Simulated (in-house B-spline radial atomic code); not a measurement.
Ra. Computed with a B-spline radial atomic code. Model: non-relativistic spherical atom: semilocal Troullier-Martins pseudo-atom, one channel per l, against all electrons, high spin, G0W0 and RPA with empty states to l = 8, local potential for every l without a channel, a model core (radius 0 = none) keeps its share of the functional.

The core holds an angular momentum without a channel of its own, so the local potential lets valence electrons into it.

Without relativity these are model numbers for so heavy an element.

What the tables leave out is listed at the end.

The pseudopotential gives back the lowest level of each angular momentum of its own functional in the configuration it was made in; a second state of the same l is only approximately right. Exact exchange, RPA and GW see the smooth pseudo-orbitals and miss the exchange with the core, for which the functional's share stands in. The column with an uncorrelated core keeps all orbitals and exact exchange, and so separates missing core correlation from pseudisation. Only the three outermost levels and the lowest empty one were computed. RPA here is direct RPA, with no exchange kernel, and its energies carry an (l + 1/2)⁻⁴ tail. A hybrid on a potential with a model core restores only its own semilocal share of the core's exchange.

Command:
```bash
python run_psgw.py task.json out
```
Settings (lengths in bohr, energies in hartree):
```
Z                      88
electrons              88
configuration          [Rn] 7s2
generated_in           [Rn] 7s2
functional             pbe,pbe
core_shells            12
radius_factor          1.15
core_correction        True
ion_configuration      [Rn] 7s1
```

Run time, properties included: 72 s on 1 thread of Intel(R) Xeon(R) Platinum 8375C CPU @ 2.90GHz (Ice Lake), with other jobs on the host.

Given: made with PBE; model core radius 0.743 bohr; local radius 1.191 bohr; mean-field start PBE0.

Valence shells of the generating configuration: 5d, 6s, 6p, 7s.

Channel: s 1.979, p 2.195, d 1.014 (radii in bohr).

Computed: largest level miss in the spin-unpolarised generating configuration 0.034 eV; valence RPA correlation energy all-electron orbitals -1.0868 hartree; valence RPA correlation energy pseudo -1.41 hartree; pseudo-atom RPA polarisability 198.29 bohr³; ionisation by mean-field pseudo minus all 0.042 eV; ionisation by RPA all-electron 5.0538 eV; ionisation by RPA pseudo minus all 0.061 eV.

```csv
level,occupied,mean-field all-electron (eV),mean-field pseudo minus all (eV),G0W0 all-electron (eV),G0W0 uncorrelated core minus all (eV),G0W0 pseudo minus all (eV),exchange self-energy all-electron (eV),exchange self-energy pseudo (eV)
7s,1,-3.4204,-0.034,-4.9747,0.014,-0.094,-5.7707,-5.598
6d (empty),0,-1.8296,0.171,-0.83453,0.022,0.233,-4.2234,-2.9975
```

Problem. What is the all-electron RPA polarisability, core included?

Solution. 201.33 bohr³.

Problem. What is the ionisation by mean-field all-electron?

Solution. 4.7245 eV.

Among the listed levels the largest G0W0 shift of the pseudo-atom is +0.23 eV, for 6d (empty) on the PBE0 start, while leaving the core uncorrelated moves that level by +0.02 eV. So pseudisation and the lost core exchange, not the missing core correlation, make the error. Not in the tables (levels of low weight, unsolved or above zero; the highest and the empty levels are kept at any weight): the PBE start was refused, since an empty level lay at or below an occupied one; on PBE0 the G0W0 levels 6p (pseudo minus all -0.49 eV, weights 0.36 and 0.40), 6s (pseudo minus all -0.52 eV, weights 0.41 and 0.29); no Hartree-Fock pseudo-atom is run with a model core.
